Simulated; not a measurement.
Born–Oppenheimer molecular dynamics of BClFH$_{2}$N (6 atoms, charge 0, multiplicity 1). It starts from a relaxed structure.

All numbers below come from an electronic-structure code, RKS PBE/def2-SVP.

```json
{"ensemble": "NVT, Nosé–Hoover chain", "time step": "4 fs", "steps asked": "40", "set temperature": "700 K", "thermostat": "time constant 100 fs, chain length 3 (defaults)", "seed": "612518"}
```

First frame:

```xyz
6
Properties=species:S:1:pos:R:3
B -0.049 -0.038 -0.059
F 0.000 -0.435 1.221
Cl 1.473 0.433 -0.856
N -1.267 0.004 -0.748
H -2.146 -0.263 -0.304
H -1.345 0.299 -1.719
```

**Question.** What does the run give?

**Answer.** The run went to its last step.

```json
{"steps done": "40", "time covered": "160 fs", "mean temperature over the second half": "629 K", "spread of the potential energy over the second half": "14.2 meV per atom", "mean potential energy of the second half above the start": "2078.2 meV per atom"}
```

The conserved energy changed by up to 7300 meV per atom, so the integration failed: the time step of 4 fs is too long for the fastest motions that this run met, and the later frames carry no physical meaning.

**Question.** What happens to the structure?

**Answer.** Parted: N4–H5 1.02 → 15.17 Å, N4–H6 1.02 → 24.70 Å. Joined: Cl3–N4 2.78 → 1.88 Å. It ends as BClFN + H + H. Pairs count as bonded within 1.25 times the sum of covalent radii (0.12 Å more for H–H). The details hang on the random start.

**Question.** How do temperature and energy run in time?

**Answer.** 
```tsv
time (fs)	T (K)	potential energy less start (eV)	conserved less start (meV/atom)
0	700	0.000	0.00
12	56477	12.741	7266.45
24	20551	13.507	7152.61
36	10837	13.175	7146.41
48	5802	12.978	7145.47
60	3647	12.628	7147.25
72	2280	12.459	7145.29
84	1090	12.665	7143.36
96	1092	12.428	7143.99
108	669	12.462	7142.59
120	465	12.474	7142.57
132	396	12.447	7143.41
144	341	12.414	7141.63
156	310	12.395	7142.54
```

The run took 80 s on 1 thread of AMD EPYC 7R43 64-Core Processor (Zen 3), on a shared host, peak memory 0.13 GiB.
